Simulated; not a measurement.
Mc I, 115 electrons, occupied as [Rn] 5f14 6d10 7s2 7p3 (a chosen configuration; the ground configuration is not known). Calculated with a radial shooting solver on a logarithmic mesh with Libxc functionals: scalar-relativistic Kohn-Sham, PBE, spin-polarised, spherical densities, point nucleus; open shells are filled with parallel spins first (spin-orbit coupling, left out, can overturn this in heavy ions); hard spherical wall at 20 bohr.

Unscreened Slater integrals over Kohn-Sham orbitals (cm^-1). They are taken over the spin-up orbitals.

integral,value
"F0(7p,7p)",61261
"F2(7p,7p)",32900
"F0(7p,7s)",72153
"G1(7p,7s)",32821
"F0(7p,6d)",75913
"F2(7p,6d)",24581
"G1(7p,6d)",10636
"G3(7p,6d)",8449.1
"F0(7p,6p)",78150
"F2(7p,6p)",17193
"G0(7p,6p)",2434.9
"G2(7p,6p)",3399.2
"F0(7s,7s)",96379
"F0(7s,6d)",108900
"G2(7s,6d)",37251
"F0(7s,6p)",116350
"G1(7s,6p)",14696
"F0(6d,6d)",133940
"F2(6d,6d)",71565
"F4(6d,6d)",48261
"F0(6d,6p)",152010
"F2(6d,6p)",75957
"G1(6d,6p)",86140
"G3(6d,6p)",54561
"F0(6p,6p)",182960
"F2(6p,6p)",100400

Derived for the open shells (J is the average intra-shell exchange parameter used in DFT+U). 7p: J = F2/5 = 6580 cm^-1.

Run time: the run behind this took 0.74 s of wall time on one thread (processor not recorded).
